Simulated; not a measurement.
The numbers below are computed, except where a source is named.
Pa VII, configuration [Hg] 6p5. Level of theory: non-relativistic Kohn-Sham, LDA (Slater exchange, Perdew-Wang correlation), spin-unpolarised, spherical densities, point nucleus; relativity is left out, which matters for an element this heavy (a radial shooting solver on a logarithmic mesh with Libxc functionals).

Normalised radial functions P(r) = r R(r), r in bohr:

r              7s
0.001186   0.0210
0.001886   0.0312
0.002999   0.0445
0.00477    0.0591
0.007587   0.0686
0.01197    0.0600
0.01904    0.0154
0.03028   -0.0642
0.04815   -0.1105
0.07659   -0.0071
0.1208     0.1520
0.1922    -0.0032
0.3056    -0.2121
0.4861     0.1817
0.7731     0.1496
1.22      -0.4452
1.94       0.1381
3.085      0.7253
4.907      0.2078
7.804      0.0064

7s (empty): eigenvalue -44.346 eV, 6 radial nodes at r = 0.0211, 0.0780, 0.191, 0.411, 0.857, 1.83 bohr, <r> = 2.97 bohr, 90 % of the charge inside 4.10 bohr.

The calculation behind this took 0.12 s of wall time on one thread (processor not recorded).
